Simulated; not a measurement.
```xyz
16

C    -0.991    1.117   -1.705
Hf   -0.585   -0.018    0.177
N    -1.817   -1.636    0.185
N    -1.097    1.248    1.688
O     1.313   -0.476    0.180
Si    2.920   -0.740    0.239
H    -2.060    1.328   -1.828
H    -0.665    0.556   -2.589
H    -0.474    2.084   -1.721
H    -2.805   -1.589   -0.031
H    -1.573   -2.604    0.338
H    -1.892    1.155    2.304
H    -0.558    2.050    1.986
H     3.428   -1.131   -1.103
H     3.631    0.491    0.679
H     3.225   -1.834    1.201
```

Charge 0, multiplicity 1. Hf takes the def2 core potential.

(1) List the PBE0/def2-TZVPP orbital energies in eV. (Best estimate.)

Answers

(1) Computed: Occupied: -1802.77, -522.30, -390.48, -390.34, -276.79, -145.02, -99.71, -99.66, -99.66, -67.30, -35.96, -35.69, -35.46, -26.49, -22.82, -22.61, -18.24, -14.90, -13.26, -13.08, -11.72, -10.92, -10.86, -10.59, -10.52, -10.42, -10.18, -8.71, -8.69, -7.59, -7.32, -7.15. Lowest empty: -0.17, 0.20, 0.46, 0.86, 0.93, 1.17, 1.49, 1.53.
